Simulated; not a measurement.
Results of a calculation; reference values are marked as such.
Fractional charge and spin in the 7s shell of moscovium: the spin-up occupation runs from 0 to 1 and the spin-down occupation from 0 to 1; the fullest corner is Mc, [Rn] 5f14 6d10 7p(up 1.5, down 1.5) 7s(up 1, down 1). Code: a radial shooting solver on a logarithmic mesh with Libxc functionals. Model: scalar-relativistic Kohn-Sham, r2SCAN, spin-polarised, spherical densities, finite nucleus; meta-GGA in the generalised Kohn-Sham scheme; Fermi nuclear charge, rms radius of each element as measured or else 0.836 A^(1/3) + 0.57 fm. Energy (eV) minus the two flat planes that join the four corners (they meet along the diagonal where the two added fractions sum to one electron); zero is where a piecewise linear energy would lie.

down \ up,0,0.25,0.5,0.75,1
0,0.000,-0.838,-1.113,-0.832,0.000
0.25,-0.838,-1.016,-0.640,0.282,-0.762
0.5,-1.113,-0.640,0.378,-0.575,-1.005
0.75,-0.832,0.282,-0.575,-0.913,-0.745
1,0.000,-0.762,-1.005,-0.745,0.000

Corners above the fullest one (they belong to Mc+ and the next ion): (up 1, down 0) 23.000 eV, (up 0, down 1) 23.000 eV, (up 0, down 0) 56.011 eV. With half an added electron in each spin the energy lies 0.378 eV from the planes, and with half an added electron in spin up alone -1.113 eV. The planes are only a guide here: the flat-plane condition holds for ground states with one frontier orbital, while this shell lies below other occupied shells, so the corners above the fullest one are inner-hole states and not the ground states of those ions.

Time and hardware: 15 timed runs behind this needed 0.35 to 3.7 s of wall time each (median 0.36 s), on one thread (processor not recorded).
